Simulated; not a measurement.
Values are calculated unless marked as measured or tabulated.
Initial-state core-level shifts of the polonium ion Po+ when its valence configuration changes from [Hg] 6p3. Level of theory: Dirac Kohn-Sham, PBE, spin-unpolarised, spherical densities, finite nucleus; open shells fill j = l - 1/2 first; Fermi nuclear charge, rms radius 5.5628 fm (a radial shooting solver on a logarithmic mesh with Libxc functionals). Shifts are changes of the shell-averaged eigenvalues in eV (positive: less bound); the change of the density at the nucleus, which sets a Mossbauer isomer shift, is in e/bohr^3, on a base of 3.216e+06.

valence,1s,3d,4s,4d,density at nucleus
[Xe] 4f14 5d10 6p5,-4.103,-3.982,-3.993,-3.982,-788.3
[Xe] 4f14 5d9 6s1 6p5,-8.769,-8.898,-8.733,-8.707,-305.3
[Xe] 4f13 5d9 6s2 6p5,-29.086,-33.241,-29.673,-28.218,+510.6
[Xe] 4f14 5d9 6s2 6p4,-6.759,-6.948,-6.780,-6.760,+112.0
[Xe] 4f14 5d8 6s1 6p6,-15.526,-15.852,-15.485,-15.435,-224.3
[Xe] 4f14 5d9.5 6s2 6p3.5,-3.373,-3.466,-3.386,-3.377,+55.6
[Xe] 4f14 5d8 6s2 6p5,-13.577,-13.963,-13.596,-13.552,+226.7
[Xe] 4f12 5d10 6s2 6p5,-44.985,-53.061,-45.962,-43.059,+801.8
[Xe] 4f13 5d10 6s2 6p4,-22.126,-26.081,-22.728,-21.299,+393.1

Time and hardware: 10 timed runs behind this took 0.18 s of wall time each, on one thread (processor not recorded).
